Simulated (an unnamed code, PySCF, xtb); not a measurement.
Reaction 2 R1 → 3 P1, each structure at its B3LYP-D3(BJ)/def2-SVP stationary point, reached from a drawn start (curvature not checked).
P1: H8O4Si4 (SMILES O1[SiH2]O[SiH2]O[SiH2]O[SiH2]1), charge 0, multiplicity 1.
R1: H12O6Si6 (SMILES O1[SiH2]O[SiH2]O[SiH2]O[SiH2]O[SiH2]O[SiH2]1), charge 0, multiplicity 1.

P less R. No zero-point or thermal terms.

Correlated levels freeze the cores.

Codes used: the unnamed code with Gaussian orbitals; PySCF for the D3/D4 terms; xtb for the GFN methods. Each number belongs to the level named beside it.

```
level                     reaction energy (kcal/mol)
------------------------  --------------------------
GFN2-xTB                                       15.28
r2SCAN-D3(BJ)/def2-TZVPP                        7.39
B3LYP-D3(BJ)/def2-TZVPP                         9.54
B3LYP-D4/def2-TZVPP                             9.53
PBE0-D3(BJ)/def2-TZVPP                          7.73
wB97M-V/def2-TZVPP                              7.56
MP2/cc-pV(T+d)Z                                 5.48
SCS-MP2/cc-pV(T+d)Z                              ___
CCSD(T)/cc-pV(D+d)Z                              ___
```

Q: Some entries are withheld; supply them.

A: 
- SCS-MP2/cc-pV(T+d)Z, reaction energy (kcal/mol): 3.50
- CCSD(T)/cc-pV(D+d)Z, reaction energy (kcal/mol): 7.19
